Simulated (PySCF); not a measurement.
A species of formula C7H12O2 has this rotational fingerprint, computed with PBE0/pcSseg-1 in PySCF (dipole) on a GFN2-xTB geometry, gas phase:

- Rotational constants: A = 2858, B = 884.2, C = 686.8 MHz
- Dipole components: |μa| = 2.07 D, |μb| = 2.74 D, |μc| = 0.00 D
- Inertial defect: -12.56 u·Å²
- κ: -0.82

Problem. Which structure is it? (One computed conformer of each.)
A. `[CH2:1]=[C:2]1[C@@H:3]([OH:4])[CH2:5][CH2:6][C@H:7]1[O:8][CH3:9]` with C2–C3–O4–H 58°, C6–C7–O8–C9 -175°, C1–C2–C3–O4 54°, C2–C3–C5–C6 23°, C3–C5–C6–C7 -38°, C5–C6–C7–O8 -81°
B. `[CH3:1][CH2:2][O:3][C@@H:4]1[CH2:5][CH2:6][C:7](=[O:8])[CH2:9]1` with C1–C2–O3–C4 -177°, C2–O3–C4–C5 -163°, O3–C4–C5–C6 -82°, C4–C5–C6–C7 -31°, C5–C6–C7–O8 -167°, C6–C7–C9–C4 10°
C. `[CH3:1][O:2][CH2:3][CH2:4][O:5][C@H:6]1[CH:7]=[CH:8][CH2:9]1` with C1–O2–C3–C4 71°, O2–C3–C4–O5 163°, C3–C4–O5–C6 72°, C4–O5–C6–C7 168°
D. `[CH3:1][O:2][CH2:3][C@@H:4]1[CH2:5][C:6](=[O:7])[C@H:8]1[CH3:9]` with C1–O2–C3–C4 179°, O2–C3–C4–C5 52°, C3–C4–C5–C6 -130°, C4–C5–C6–O7 -165°, C5–C6–C8–C9 -132°, C3–C4–C8–C6 130°
E. `[OH:1][CH2:2][C:3]1=[CH:4][C@@H:5]([OH:6])[CH2:7][CH2:8][CH2:9]1` with H–O1–C2–C3 -58°, O1–C2–C3–C4 115°, C4–C5–O6–H 62°, C3–C4–C5–O6 -141°, C4–C5–C7–C8 47°, C5–C7–C8–C9 -65°, C7–C8–C9–C3 47°
F. `[CH2:1]=[C:2]([O:3][CH3:4])[C:5](=[O:6])[CH2:7][CH2:8][CH3:9]` with C1–C2–O3–C4 0°, C1–C2–C5–O6 0°, C2–C5–C7–C8 180°, C5–C7–C8–C9 180°

Solution. F. It is C=C(OC)C(=O)CCC, an asymmetric top, point group Cs. The candidates at the same level (rigid rotor, commonest isotopes):

```tsv
SMILES	A (MHz)	B (MHz)	C (MHz)	μa (D)	μb (D)	μc (D)	Δ (u·Å²)	point group	rotor
COC[C@@H]1CC(=O)[C@H]1C	2806	974.3	866.1	3.65	1.80	1.63	-115.26	C1	asymmetric top
CCO[C@@H]1CCC(=O)C1	3030	947.6	857.7	2.30	1.85	1.56	-110.90	C1	near-prolate asymmetric top
C=C1[C@@H](O)CC[C@H]1OC	2174	1462	1164	1.60	0.06	0.74	-143.77	C1	asymmetric top
OCC1=C[C@@H](O)CCC1	2852	1062	837.8	0.16	0.46	0.49	-49.87	C1	asymmetric top
COCCO[C@H]1C=CC1	4699	713.0	668.9	0.12	0.64	2.02	-60.86	C1	near-prolate asymmetric top
C=C(OC)C(=O)CCC	2858	884.2	686.8	2.07	2.74	0.00	-12.56	Cs	asymmetric top
```

`OCC1=C[C@@H](O)CCC1` has C 22 % too high; `COC[C@@H]1CC(=O)[C@H]1C` has C 26 % too high; `CCO[C@@H]1CCC(=O)C1` has C 25 % too high; `C=C1[C@@H](O)CC[C@H]1OC` has C 69 % too high; `COCCO[C@H]1C=CC1` has A 64 % too high. In the right answer the mirror of this Cs structure is the ab plane, so μc vanishes by symmetry. No structure here is proved a minimum.

Run times: 6 timed runs behind this (PBE0/pcSseg-1 NMR shielding; inputs of 21 atoms) needed 37 to 90 s of wall time each (median 45 s), on one thread of Arm Neoverse V1 or Intel Xeon at 2.7 GHz (where recorded). Some hosts were shared with other jobs, which can slow a run.
